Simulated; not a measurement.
A set of 12 reactions (substitution), with CCSD(T)/CBS values in kJ/mol:

```json
{"reaction": "`C/N=C(\\C)BO` + `[CH3][Ge]([NH2])([OH])[Cl]` → `C[O][Ge]([CH3])([NH2])[Cl]` + `CC(=N)BO`", "ΔE": "33.6"}
{"reaction": "`NBOC[SiH2]F` + NH₃ → `NBOCN` + `F[SiH3]`", "ΔE": "42.1"}
{"reaction": "`N=C([SiH3])Cl` + CH₃OH → `COC(=N)Cl` + SiH₄", "ΔE": "27.6"}
{"reaction": "`C[CH2][SbH][SiH3]` + `O[Si](O)(O)O` → `CCO[Si](O)(O)O` + `[SiH3][SbH2]`", "ΔE": "58.1"}
{"reaction": "`CO[CH2][SbH2]` + `O=CO` → `COCOC=O` + `[SbH3]`", "ΔE": "22.2"}
{"reaction": "`FC[TeH]` + NH₃ → `NC[TeH]` + H–F", "ΔE": "-18.3"}
{"reaction": "`C[SiH](F)[SiH2]F` + `C=C(O)S` → `C=C(S)OC` + `F[SiH2][SiH2]F`", "ΔE": "92.4"}
{"reaction": "`F[SiH2]OC[SeH]` + `C=N` → `C=NC[SeH]` + `O[SiH2]F`", "ΔE": "-35.8"}
{"reaction": "`OBCCCl` + HI → `ClCCI` + `BO`", "ΔE": "42.8"}
{"reaction": "`OC(=S)[SeH]` + H₂Te → `OC(=S)[TeH]` + H₂Se", "ΔE": "18.9"}
{"reaction": "`C=C(C)BC` + `N=C(O)O` → `COC(=N)O` + `BC(=C)C`", "ΔE": "91.6"}
{"reaction": "`[SeH]C1O[SiH2]1` + H₂S → `SC1O[SiH2]1` + H₂Se", "ΔE": "-0.3"}
```

Gas-phase electronic energies from the program, PBE0-D4/def2-TZVP geometries. CCSD(T)/CBS is the MP2 limit (def2-TZVPP, def2-QZVPP) plus CCSD(T) − MP2 in def2-TZVPP, frozen cores. This one scheme is used for every species. DFT in def2-TZVPP. B3LYP here is the variant with VWN-RPA as its local correlation; programs differ in this. def2 core potentials past Kr. For Ge, I, Sb, Se, Te outer-core shells are correlated without core-valence functions, which leaves a few kJ/mol of doubt a bond. Scalar relativity is left out up to krypton. One conformer a species, not always the lowest.

Task: Give the mean, mean absolute and largest difference (level minus CCSD(T)/CBS, kJ/mol) for: r2SCAN-D4, PBE0-D4, ωB97X-V, ωB97M-V, B2PLYP, r2SCAN, PBE0, B3LYP, SCS-MP2/def2-TZVPP, CCSD/def2-TZVPP, CCSD(T)/def2-TZVPP, SCS-MP2/def2-QZVPP, HF/CBS(def2), MP2/CBS(def2). (An estimate is asked.)

Result: Computed: 
```
             level  mean  mean absolute  largest
         r2SCAN-D4  -0.2            6.3     14.0
           PBE0-D4  -0.3            5.3    -11.0
           ωB97X-V  -2.6            8.6    -16.5
           ωB97M-V  -0.2            6.1    -12.2
            B2PLYP  -1.7            4.9      9.9
            r2SCAN  -0.3            6.3     14.9
              PBE0  -0.6            6.2    -11.1
             B3LYP  -2.1            7.1     17.2
SCS-MP2/def2-TZVPP  -2.3            3.6     -6.8
   CCSD/def2-TZVPP  -1.5            5.2     -9.0
CCSD(T)/def2-TZVPP  -1.5            4.2     -7.5
SCS-MP2/def2-QZVPP  -1.4            2.4     -4.6
      HF/CBS(def2)  -6.9           13.7    -26.1
     MP2/CBS(def2)   1.3            5.2     12.4
```

The largest T1 diagnostic in the set is 0.016, for `O=CO` (customary mark 0.02).

CCSD(T)/CBS is a level of theory with its own doubt, and the functionals carry their triple-zeta basis error, so these figures describe this set and don't rank the functionals.

Wall-clock times of runs on species here (2 to 15 atoms): PBE0-D4/def2-TZVPP single point (46 runs), 0.15 to 13 s each on 2 to 4 threads, plus one NVIDIA H100 GPU for 3 of the runs; wB97X-V/def2-TZVPP single point (46 runs), 0.4 to 16 s each on 2 to 4 threads, plus one NVIDIA H100 GPU for 3 of the runs; wB97M-V/def2-TZVPP single point (46 runs), 0.55 to 22 s each on 2 to 4 threads, plus one NVIDIA H100 GPU for 3 of the runs; CCSD(T)/def2-QZVPP single point (17 runs), 0.75 s to 8 min each on 2 threads, plus one NVIDIA H100 GPU for 4 of the runs; PBE0-D4/def2-TZVP relaxation (46 runs), 0.6 to 88 s each on 2 to 4 threads, plus one NVIDIA H100 GPU for 5 of the runs; PBE0-D4/def2-TZVP vibrational analysis (34 runs), 1.2 s to 4.1 min each on 2 to 4 threads. They ran on various AMD EPYC, Arm Neoverse and Intel Xeon processors (where recorded). Some hosts and some GPUs were shared, so the times are rough. The program was a development build.
